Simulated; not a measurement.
Values are calculated unless marked as measured or tabulated.
Dispersion coefficients C6 (hartree bohr^6) between ground-configuration atoms and ions, from the Casimir-Polder integral (3/pi) of alpha_A(iw) alpha_B(iw). Level of theory: scalar-relativistic Kohn-Sham, PBE, spin-unpolarised, spherical densities, finite nucleus; Fermi nuclear charge, rms radius of each element as measured or else 0.836 A^(1/3) + 0.57 fm (a radial shooting solver on a logarithmic mesh with Libxc functionals). Response by self-consistent Sternheimer equations with the Hartree and adiabatic LDA kernel, the relativistic mass of each level held fixed and spin-orbit coupling left out. For heavy and open-shell atoms this level of theory can miss by tens of per cent.

C6,La,Sr3+,Lr3+,Cs+,Sn3+,Zn,Ni+
La,3455,,,,,,
Sr3+,165.8,18.78,,,,,
Lr3+,224.6,27.34,40.86,,,,
Cs+,536.1,50.06,70.85,141.2,,,
Sn3+,268.7,25.03,36.15,69.51,34.85,,
Zn,926.3,58.00,79.69,178.9,88.57,274.1,
Ni+,281.8,24.07,34.32,68.34,34.07,90.54,33.65

Static polarisabilities (bohr^3): La ([Xe] 5d1 6s2) 192.6, Sr3+ ([Ar] 3d10 4s2 4p5) 4.515, Lr3+ ([Rn] 5f14) 5.967, Cs+ ([Xe]) 16.27, Sn3+ ([Kr] 4d10 5s1) 8.546, Zn ([Ar] 3d10 4s2) 37.93, Ni+ ([Ar] 3d9) 9.590. The combination rule 2 Ca Cb / ((alpha_b/alpha_a) Ca + (alpha_a/alpha_b) Cb) gives 913.9 for La-Zn, against 926.3 from the integral.

Timing: 7 timed runs behind this needed 1 to 3 s of wall time each (median 1.6 s), on one thread (processor not recorded).
